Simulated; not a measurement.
Results of a calculation; reference values are marked as such.
Ionisation ladder of einsteinium, from Es66+ to Es87+. Each ion is in the ground configuration listed by NIST, and IE = E(next ion) - E(this ion). Level of theory: scalar-relativistic Kohn-Sham, PBE, spin-polarised, spherical densities, finite nucleus; open shells are filled with parallel spins first (spin-orbit coupling, left out, can overturn this in heavy ions); Fermi nuclear charge, rms radius 5.85 fm (estimated from 0.836 A^(1/3) + 0.57 fm) (a radial shooting solver on a logarithmic mesh with Libxc functionals).

species      configuration  E (hartree)  IE, Delta-SCF (eV)  -e(HOMO) (eV)     HOMO  <r> HOMO (bohr)  IE, NIST (eV)    kind  error (eV)
Es66+    [Ar] 3d10 4s2 4p3  -29932.1013              4841.2         4803.7    4p up            0.272           4700  theory      +141.2
Es67+    [Ar] 3d10 4s2 4p2  -29754.1897              4923.4         4886.2    4p up            0.271           5260  theory      -336.6
Es68+    [Ar] 3d10 4s2 4p1  -29573.2572              5004.7         4967.8    4p up            0.270           5350  theory      -345.3
Es69+        [Ar] 3d10 4s2  -29389.3394              5626.0         5586.8       4s            0.255           5600  theory       +26.0
Es70+        [Ar] 3d10 4s1  -29182.5863              5720.9         5681.3    4s up            0.255           5690  theory       +30.9
Es71+            [Ar] 3d10  -28972.3460              9074.9         8988.6       3d            0.122           8960  theory      +114.9
Es72+             [Ar] 3d9  -28638.8488              9261.1         9174.3  3d down            0.121           9140  theory      +121.1
Es73+             [Ar] 3d8  -28298.5110              9448.0         9360.9  3d down            0.121           9330  theory      +118.0
Es74+             [Ar] 3d7  -27951.3028              9635.6         9548.2  3d down            0.120           9530  theory      +105.6
Es75+             [Ar] 3d6  -27597.2018              9823.5         9735.9  3d down            0.119           9720  theory      +103.5
Es76+             [Ar] 3d5  -27236.1957             10065.7         9975.1    3d up            0.119           9910  theory      +155.7
Es77+             [Ar] 3d4  -26866.2894             10260.0        10169.0    3d up            0.118          10400  theory      -140.0
Es78+             [Ar] 3d3  -26489.2403             10455.2        10363.7    3d up            0.117          10590  theory      -134.8
Es79+             [Ar] 3d2  -26105.0200             10650.9        10559.2    3d up            0.117          10810  theory      -159.1
Es80+             [Ar] 3d1  -25713.6076             10846.9        10755.1    3d up            0.116          11010  theory      -163.1
Es81+                 [Ar]  -25314.9930             11955.9        11878.0       3p            0.129          11570  theory      +385.9
Es82+         [Ne] 3s2 3p5  -24875.6233             12129.7        12052.4  3p down            0.128          11740  theory      +389.7
Es83+         [Ne] 3s2 3p4  -24429.8640             12300.5        12224.6  3p down            0.128          11930  theory      +370.5
Es84+         [Ne] 3s2 3p3  -23977.8282             12526.1        12445.3    3p up            0.127          12110  theory      +416.1
Es85+         [Ne] 3s2 3p2  -23517.5023             12703.0        12622.7    3p up            0.127          13810  theory     -1107.0
Es86+         [Ne] 3s2 3p1  -23050.6750             12876.8        12797.8    3p up            0.127          14030  theory     -1153.2
Es87+             [Ne] 3s2  -22577.4630             14518.1        14439.7       3s            0.123          14460  theory       +58.1

Reference values: NIST Atomic Spectra Database (exp. = measured, semi-emp. = semi-empirical, theory = theoretical value adopted there). The ionisation energy per charge of the ion left behind rises most, in proportion, at Es71+ ([Ar] 3d10), from 80.577 to 126.04 eV. Open shells are spherical and high-spin; term and fine-structure splittings are not resolved. Spin-orbit splitting is averaged out at the scalar-relativistic level.

Time and hardware: 23 timed runs behind this took 0.1 to 0.2 s of wall time each (median 0.14 s), on one thread (processor not recorded).
